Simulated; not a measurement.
The numbers below are computed, except where a source is named.
Rf3+, configuration [Rn] 5f14 7s1.

Level of theory: scalar-relativistic Kohn-Sham, PBE, spin-polarised, spherical densities, finite nucleus; open shells are filled with parallel spins first (spin-orbit coupling, left out, can overturn this in heavy ions); Fermi nuclear charge, rms radius 5.95 fm (estimated from 0.836 A^(1/3) + 0.57 fm) (a radial shooting solver on a logarithmic mesh with Libxc functionals).

Energy parts (eV):
| part | energy |
|---|---|
| total | -1046530.93 |
| kinetic | 1308895.19 |
| electron-nucleus | -2718255.22 |
| Hartree | 378932.30 |
| exchange-correlation | -16103.20 |

Orbitals (lengths in bohr, moments of r in powers of bohr):
| orbital | occ. | eigenvalue (eV) | <r^4> |
|---|---|---|---|
| 1s up | 1 | -157673.9 | 9.865e-08 |
| 1s down | 1 | -157673.9 | 9.865e-08 |
| 2s up | 1 | -31007.71 | 0.00001262 |
| 2s down | 1 | -31007.70 | 0.00001262 |
| 2p up | 3 | -24440.62 | 0.00001338 |
| 2p down | 3 | -24440.62 | 0.00001338 |
| 3s up | 1 | -8146.599 | 0.0004447 |
| 3s down | 1 | -8146.593 | 0.0004447 |
| 3p up | 3 | -6371.813 | 0.0005948 |
| 3p down | 3 | -6371.808 | 0.0005948 |
| 3d up | 5 | -5117.863 | 0.0004697 |
| 3d down | 5 | -5117.857 | 0.0004697 |
| 4s up | 1 | -2240.653 | 0.008482 |
| 4s down | 1 | -2240.642 | 0.008481 |
| 4p up | 3 | -1664.152 | 0.01274 |
| 4p down | 3 | -1664.140 | 0.01274 |
| 4d up | 5 | -1186.164 | 0.01556 |
| 4d down | 5 | -1186.150 | 0.01556 |
| 4f up | 7 | -715.4815 | 0.01512 |
| 4f down | 7 | -715.4695 | 0.01512 |
| 5s up | 1 | -552.0882 | 0.1325 |
| 5s down | 1 | -552.0753 | 0.1325 |
| 5p up | 3 | -364.9592 | 0.2311 |
| 5p down | 3 | -364.9453 | 0.2310 |
| 5d up | 5 | -198.0152 | 0.4315 |
| 5d down | 5 | -197.9909 | 0.4313 |
| 5f up | 7 | -45.9818 | 2.119 |
| 5f down | 7 | -45.9069 | 2.075 |
| 6s up | 1 | -105.6857 | 2.989 |
| 6s down | 1 | -105.5908 | 2.970 |
| 6p up | 3 | -61.5012 | 7.923 |
| 6p down | 3 | -61.2497 | 7.755 |
| 7s up | 1 | -28.4250 | 92.37 |
| 7s down | 0 | -27.3914 | 88.54 |

The highest occupied level is 7s up at -28.425 eV. Summed over all electrons, <r^2> = 51.19 bohr^2, which gives a Langevin (diamagnetic) susceptibility term of -40.5 x 10^-6 cm^3/mol. Spin moment in Bohr magnetons: 1. The electron density at the nucleus is 1.951e+07 e/bohr^3 (large components only).

The calculation behind this took 0.19 s of wall time on one thread (processor not recorded).
